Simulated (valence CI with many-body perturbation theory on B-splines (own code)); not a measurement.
# Og¹¹¹⁺: fill in the table

Computed by configuration interaction combined with many-body perturbation theory (CI+MBPT): five valence electrons over a frozen Dirac-Fock core [He], radial functions for each j: 9 s, 9 p, 8 d, 6 f, 3 g, 1 h, with the one-electron correlation potential Σ1 (screened to all orders), the two-electron term Σ2, the three-electron term Σ3, Breit, model QED; selected single and double excitations, second order for the rest (own B-spline code, finite nucleus).

The last digits are not significant, and no measured levels were compared; by estimate large intervals hold to a few tenths of a per cent, small ones and those within an open d or f shell to about a per cent. Among the levels kept, up to 590 cm⁻¹ of a level comes from second order outside the variational space, and about a tenth of that is noise between levels of different J, which matters for small intervals. The start configuration was taken from a lighter ion of the sequence.

| Level | E (Ry) |
| --- | --- |
| (2s^2 2p1/2^2 2p3/2) J=3/2 | 0.0 |
| (2s^2 2p1/2 2p3/2^2) J=3/2 | 1113.1 |
| (2s^2 2p1/2 2p3/2^2) J=5/2 | ? |
| (2s^2 2p1/2 2p3/2^2) J=1/2 | 1123.0 |
| (2s 2p1/2^2 2p3/2^2) J=5/2 | 1150.9 |
| (2s 2p1/2^2 2p3/2^2) J=1/2 | 1167.3 |
| (2s 2p1/2^2 2p3/2^2) J=3/2 | 1167.7 |
| (2s^2 2p1/2^2 3s) J=1/2 | 1505.3 |
| (2s^2 2p1/2^2 3p1/2) J=1/2 | 1517.2 |
| (2s^2 2p1/2^2 3p3/2) J=3/2 | 1845.2 |
| (2s^2 2p1/2^2 3d3/2) J=3/2 | ? |
| (2s^2 2p1/2^2 3d5/2) J=5/2 | ? |
| (2s^2 2p3/2^3) J=3/2 | 2245.4 |
| (2s 2p1/2 2p3/2^3) J=3/2 [a] | ? |
| (2s 2p1/2 2p3/2^3) J=5/2 | 2274.8 |
| (2s 2p1/2 2p3/2^3) J=3/2 [b] | 2287.4 |
| (2s 2p1/2 2p3/2^3) J=1/2 | ? |
| (2p1/2^2 2p3/2^3) J=3/2 | 2331.1 |
| (2s^2 2p1/2^2 4s) J=1/2 | 2366.3 |
| (2s^2 2p1/2^2 4p1/2) J=1/2 | ? |

Levels are named by their leading jj configuration (3d3/2^4 stands for four electrons in 3d with j = 3/2), which in mixed levels can hold well under half, so a name can repeat and another be missing. Letters in brackets count levels of one name in rising energy.

(1) The levels stand in rising order. What does the calculation give for the missing energies?

Answers

(1) (2s^2 2p1/2 2p3/2^2) J=5/2 1113.6; (2s^2 2p1/2^2 3d3/2) J=3/2 1856.3; (2s^2 2p1/2^2 3d5/2) J=5/2 1916.9; (2s 2p1/2 2p3/2^3) J=3/2 [a] 2272.8; (2s 2p1/2 2p3/2^3) J=1/2 2287.8; (2s^2 2p1/2^2 4p1/2) J=1/2 2370.5.

Cost: the calculation behind this took 2 min of wall time on one thread of Arm Neoverse V2. The host was shared with other jobs.
